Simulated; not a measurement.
Ideal-gas functions of BClH5NSi (`B[SiH](N)Cl`) at 500 K and 1 bar, from a frequency run at PBE0-D4/def2-TZVP.

Molar mass 93.4 g/mol, point group C1 (symmetry number 1), electronic degeneracy 1, moments of inertia 64.962, 164.184, 195.476 u Å². Harmonic wavenumbers (cm⁻¹, unscaled): 140, 186, 214, 363, 395, 428, 557, 677, 694, 707, 777, 901, 913, 962, 1126, 1579, 2260, 2590, 2691, 3613, 3712.

Use S(trans) = R[1.5 ln M + 2.5 ln T − 1.1517]; rotational temperatures θ = 24.2544 K / I; S(rot) = R[ln(√π/σ · √(T³/θAθBθC)) + 1.5]; for each mode x = 1.438777 ν̃/T, S = R[x/(eˣ − 1) − ln(1 − e⁻ˣ)] and H = RT x/(eˣ − 1); 1 cm⁻¹ = 0.0119627 kJ/mol; R = 8.31446 J/(mol·K).

By hand: the entropy, in J/(mol·K).

Translation 176.2. Rotation: θ = 0.3734, 0.1477, 0.1241 K, giving 115.5. Vibration, mode by mode: 15.93, 13.61, 12.48, 8.32, 7.68, 7.09, 5.23, 3.97, 3.82, 3.71, 3.17, 2.39, 2.33, 2.08, 1.43, 0.49, 0.09, 0.04, 0.03, 0.00, 0.00, in all 93.9. Electronic 0.0. Sum 385.6 J/(mol·K).

By hand: H − E and G − E in kJ/mol, counted from the electronic energy.

Zero-point energy ½ × 25485 × 0.0119627 = 152.4; thermal vibration 26.3; translation, rotation and pV give 4 RT = 16.6. H − E = 195.3 kJ/mol, and G − E = 195.3 − 500 × 385.6/1000 = 2.5 kJ/mol.

Vibration gives 24 % of the entropy, 15.9 J/(mol·K) of it from the mode under 150 cm⁻¹: soft modes count most, and the harmonic formula is weakest for them. The sum counts one conformer and one mirror image; others add a mixing term.

Wall times of runs on this molecule (9 atoms): PBE0-D4/def2-TZVP relaxation, 35 s; PBE0-D4/def2-TZVP vibrational analysis, 88 s. They ran on 2 threads of AMD EPYC 9B14. The hosts were shared with other jobs. The program was a development build.
